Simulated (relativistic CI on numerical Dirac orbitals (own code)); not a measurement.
# Energy levels of Fm⁴⁹⁺

Computed by Dirac-Coulomb-Breit CI, orbitals from a KLI potential per configuration, a model potential for QED, unscaled Slater integrals (own radial code, finite nucleus).

Configuration list (outside the closed core [Ar] 3d10 4p6 4d10): 4s²4f⁵, 4s²4f⁴5s, 4s²4f⁴5p, 4s²4f³5s², 4s4f⁶, 4s²4f³5s5p, 4s²4f³5p², 4s²4f⁴6s. Levels of other configurations are missing.

```
No.  Configuration  Term     J  E (cm⁻¹)    %  Next component (%)  Landé g
 41         4s²4f⁵   ⁴D°   7/2    431367   24              21 ⁴F°    1.120
 42         4s²4f⁵   ⁴G°   5/2    433656   39              24 ⁶P°    1.104
 43         4s²4f⁵   ²H°  11/2    438051   39              21 ²I°    0.999
 44         4s²4f⁵   ²D°   3/2    444606   27              18 ⁴F°    1.265
 45         4s²4f⁵   ⁴H°   7/2    444721   30              25 ²G°    0.919
 46         4s²4f⁵   ²H°  11/2    452878   33              24 ⁴H°    1.059
 47         4s²4f⁵   ⁴F°   9/2    454058   24              23 ²G°    1.039
 48         4s²4f⁵   ²D°   5/2    457754   35              30 ⁴F°    1.198
 49         4s²4f⁵   ⁴G°   7/2    458203   29              23 ²F°    1.117
 50         4s²4f⁵   ²I°  13/2    460671   30              22 ²K°    1.046
 51         4s²4f⁵   ⁴P°   1/2    489002   51              34 ⁴D°    1.450
 52         4s²4f⁵   ⁴D°   3/2    489397   33              23 ⁴F°    1.105
 53         4s²4f⁵   ²H°   9/2    494002   21              20 ⁴G°    1.019
 54         4s²4f⁵   ⁶H°  13/2    496114   26              16 ⁴I°    1.098
 55         4s²4f⁵   ⁶P°   7/2    500732   36              20 ²G°    1.219
 56         4s²4f⁵   ⁴I°  11/2    503859   26              19 ⁶H°    1.080
 57         4s²4f⁵   ⁶H°  15/2    507941   37              22 ⁴M°    1.094
 58         4s²4f⁵   ⁴K°  17/2    513699   49              24 ²L°    1.082
 59         4s²4f⁵   ²K°  13/2    527870   21              16 ⁴I°    1.052
 60         4s²4f⁵   ⁴H°  11/2    530223   20              18 ²H°    1.067
 61         4s²4f⁵   ²G°   9/2    530313   26              24 ²H°    1.035
 62         4s²4f⁵   ⁴G°   5/2    531120   34              33 ⁴F°    0.895
 63         4s²4f⁵   ⁴H°   7/2    533744   30              25 ⁶F°    1.029
 64         4s²4f⁵   ⁴K°  15/2    539987   39              20 ²K°    1.070
 65         4s²4f⁵   ⁴M°  19/2    540497   60              25 ²M°    1.040
 66         4s²4f⁵   ⁴K°  17/2    543704   34              23 ⁴M°    1.059
 67         4s²4f⁵   ⁴G°   9/2    543858   25              19 ⁴H°    1.101
 68         4s²4f⁵   ⁴D°   3/2    553579   33              18 ⁶F°    1.121
 69         4s²4f⁵   ⁴M°  21/2    554000   52              48 ²O°    1.046
 70         4s²4f⁵   ⁴D°   7/2    554150   29              23 ⁴F°    1.160
 71         4s²4f⁵   ⁴D°   5/2    555969   31              15 ⁴F°    1.164
 72         4s²4f⁵   ⁴I°   9/2    557031   28              24 ⁴G°    1.051
 73         4s²4f⁵   ⁴L°  19/2    558096   51              35 ²N°    1.064
 74         4s²4f⁵   ⁴H°  11/2    560856   31              31 ²H°    1.098
 75         4s²4f⁵   ²I°  13/2    561554   34              25 ²K°    1.063
 76         4s²4f⁵   ⁴P°   1/2    561629   66              21 ⁴D°    1.695
 77         4s²4f⁵   ⁴F°   5/2    564210   28              20 ⁴D°    1.105
 78         4s²4f⁵   ⁴K°  15/2    564235   41              18 ²K°    1.058
 79         4s²4f⁵   ⁴F°   9/2    567798   24              24 ⁴H°    1.113
 80         4s²4f⁵   ²M°  17/2    572808   41              39 ²L°    1.011
 81         4s²4f⁵   ⁴G°  11/2    574380   31              18 ²I°    1.129
 82         4s²4f⁵   ²K°  13/2    576629   39              37 ⁴H°    1.063
 83         4s²4f⁵   ⁴D°   3/2    578248   25              19 ²P°    1.280
 84         4s²4f⁵   ²H°  11/2    582061   21              19 ⁴K°    1.045
 85         4s²4f⁵   ⁴G°   5/2    584551   24              16 ²F°    1.024
 86         4s²4f⁵   ⁴F°   7/2    585768   36              30 ⁴H°    0.981
 87         4s²4f⁵   ²O°  23/2    589793  100                        1.036
 88         4s²4f⁵   ²H°  11/2    592901   37              21 ⁴I°    1.042
 89         4s²4f⁵   ²G°   7/2    594459   32              29 ⁴D°    1.088
 90         4s²4f⁵   ⁴D°   1/2    595923   55              25 ²P°    0.684
 91         4s²4f⁵   ²L°  15/2    597530   40              35 ⁴I°    1.048
 92         4s²4f⁵   ²D°   3/2    600985   36              17 ⁴S°    1.318
 93         4s²4f⁵   ²H°   9/2    602057   34              28 ⁴F°    1.065
 94         4s²4f⁵   ²F°   7/2    603829   46              19 ⁴F°    1.080
 95         4s²4f⁵   ⁴F°   5/2    604973   27              18 ²F°    1.070
 96         4s²4f⁵   ⁴I°  13/2    609327   51              20 ²I°    1.068
 97         4s²4f⁵   ²F°   7/2    613813   34              27 ⁴F°    1.080
 98         4s²4f⁵   ⁴G°   5/2    619900   20              18 ⁴F°    1.081
 99         4s²4f⁵   ²L°  17/2    623203   89               5 ⁴L°    1.047
100         4s²4f⁵   ²H°  11/2    624679   42              29 ²I°    1.034
101         4s²4f⁵   ²G°   9/2    624991   29              20 ⁴G°    1.031
102         4s²4f⁵   ²P°   3/2    626838   31              31 ⁴F°    1.020
103         4s²4f⁵   ⁴H°  13/2    629870   35              25 ²I°    1.086
104         4s²4f⁵   ⁴I°   9/2    630053   25              20 ²G°    0.999
105         4s²4f⁵   ²I°  11/2    632165   42              19 ⁴G°    1.029
106         4s²4f⁵   ²G°   7/2    636465   35              26 ²F°    1.047
107         4s²4f⁵   ²F°   5/2    644656   37              31 ²D°    1.077
108         4s²4f⁵   ²K°  15/2    644993   56              23 ⁴K°    1.071
109         4s²4f⁵   ²H°   9/2    647112   36              25 ⁴H°    1.000
110         4s²4f⁵   ⁴G°   7/2    657844   37              32 ⁴D°    1.147
```

Energies count from the lowest computed level; ° marks odd parity.

The mean weight of the leading LS term, summed over parents, in these 70 levels is 36 %, and that of the leading jj configuration (from the same eigenvectors) 80 %, so jj coupling describes them better and the LS labels are nominal.

At this charge energies of transitions that change n are usually good to better than 1 %, and those within a shell (Δn = 0) to a few per cent.

LS names give the leading component of a level, which can be under half, so a name can repeat, a term be missing and a line seem to break the LS rules.

The run behind this took 2.9 s of wall time on one thread (processor not recorded).
